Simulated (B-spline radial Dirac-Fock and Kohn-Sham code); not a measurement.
Calculated with an atomic code on a B-spline grid, using Dirac-Fock ΔSCF + Breit + QED. Correlation and solid-state effects are left out.

Question: An atom or ion in its tabulated ground configuration has these computed binding energies (the last is its least bound level). Which is it?

| level | binding energy (eV) |
| --- | --- |
| L3 | 11404.0 |
| M1 | 3365.3 |
| N2 | 767.6 |
| N4 | 497.4 |
| N6 | 244.0 |
| N7 | 240.9 |
| O2,3 | 218.1 |

Answer: Ir¹⁰⁺: Z = 77 with 67 electrons, [Kr] 4d10 4f14 5s2 5p5.

Question: Identify the element and charge state from the binding energies below (tabulated ground configuration; the least bound level is included).

```
level  binding energy (eV)
    K              31520.0
   L1               5706.7
   L2               5389.7
   L3               5139.2
   M1               1839.1
   M2               1709.9
 M4,5               1446.7
```

Answer: Sb²⁶⁺: Z = 51 with 25 electrons, [Ar] 3d7. The hydrogen-like estimate √(E/Ry) = 48.1 for the K level lies 2.9 below Z (screening lowers it, relativity raises it); the outermost level, at 1446.7 eV, points to the charge.

Question: An atom or ion in its tabulated ground configuration has these computed binding energies (the last is its least bound level). Which is it?

```tsv
level	binding energy (eV)
1s	154147.8
2s	34075.2
2p1/2	33122.0
2p3/2	26684.2
3p3/2	10234.9
4s	6023.0
4p	5478.5
```

Answer: No⁷¹⁺: Z = 102 with 31 electrons, [Ar] 3d10 4s2 4p1. The hydrogen-like estimate √(E/Ry) = 106.4 for the K level lies 4.4 above Z (screening lowers it, relativity raises it); the outermost level, at 5478.5 eV, points to the charge.

Question: An atom or ion in its tabulated ground configuration has these computed binding energies (the last is its least bound level). Which is it?

| level | binding energy (eV) |
| --- | --- |
| K | 146060.2 |
| L1 | 31687.6 |
| L2 | 30756.1 |
| M1 | 11127.9 |
| M5 | 8404.1 |
| N1 | 5350.1 |
| N2,3 | 4833.2 |

Answer: Fm⁶⁵⁺: Z = 100 with 35 electrons, [Ar] 3d10 4s2 4p5. The hydrogen-like estimate √(E/Ry) = 103.6 for the K level lies 3.6 above Z (screening lowers it, relativity raises it); the outermost level, at 4833.2 eV, points to the charge.

Question: An atom or ion in its tabulated ground configuration has these computed binding energies (the last is its least bound level). Which is it?

```
level  binding energy (eV)
    K             124278.9
   L1              29854.4
   L2              29170.4
   L3              25258.0
```

Answer: U⁸²⁺: Z = 92 with 10 electrons, [He] 2s2 2p6. The hydrogen-like estimate √(E/Ry) = 95.6 for the K level lies 3.6 above Z (screening lowers it, relativity raises it); the outermost level, at 25258.0 eV, points to the charge.
